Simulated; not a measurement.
Ra IV, 85 electrons, occupied as [Hg] 6p5. Calculated with a radial shooting solver on a logarithmic mesh with Libxc functionals: scalar-relativistic Kohn-Sham, SCAN, spin-polarised, spherical densities, finite nucleus; open shells are filled with parallel spins first (spin-orbit coupling, left out, can overturn this in heavy ions); meta-GGA in the generalised Kohn-Sham scheme; Fermi nuclear charge, rms radius 5.7211 fm.

Radial electron density D(r) = 4 pi r^2 rho(r):

r (bohr)   D(r) (e/bohr)   spin D(r)
0.0007651          12.10  -0.0000111
0.001029           18.22  -0.0000152
0.001383           26.96  -0.0000185
0.001859           39.01  -0.0000161
0.0025             54.78  0.00000501
0.003361           73.93   0.0000785
0.004519           94.68    0.000285
0.006075           113.2    0.000804
0.008168           124.2     0.00200
0.01098            123.8     0.00450
0.01465            115.1     0.00891
0.01969            111.0      0.0155
0.02648            127.2      0.0218
0.0356             158.3      0.0211
0.04786            169.8     0.00838
0.06434            146.2    -0.00235
0.08651            136.2      0.0167
0.1163             160.5      0.0414
0.1564             142.2      0.0103
0.2102             97.81      0.0144
0.2827             110.1      0.0799
0.38               99.01     0.00881
0.5109             50.57      0.0741
0.6869             34.47       0.188
0.9236             25.10     -0.0246
1.242              12.49       0.238
1.669              7.060       0.718
2.245              3.519       0.545
3.018             0.8516       0.143
4.057            0.07458      0.0115
5.455           0.001799    0.000216

D(r) has 4 maxima, at r = 0.00936, 0.0449, 0.126, 0.314 bohr, and minima at 0.0185, 0.0799, 0.224 bohr, inside which lie 1.85, 10.91, 30.10 electrons.

Timing: the run behind this took 0.35 s (wall time) on one thread (processor not recorded).
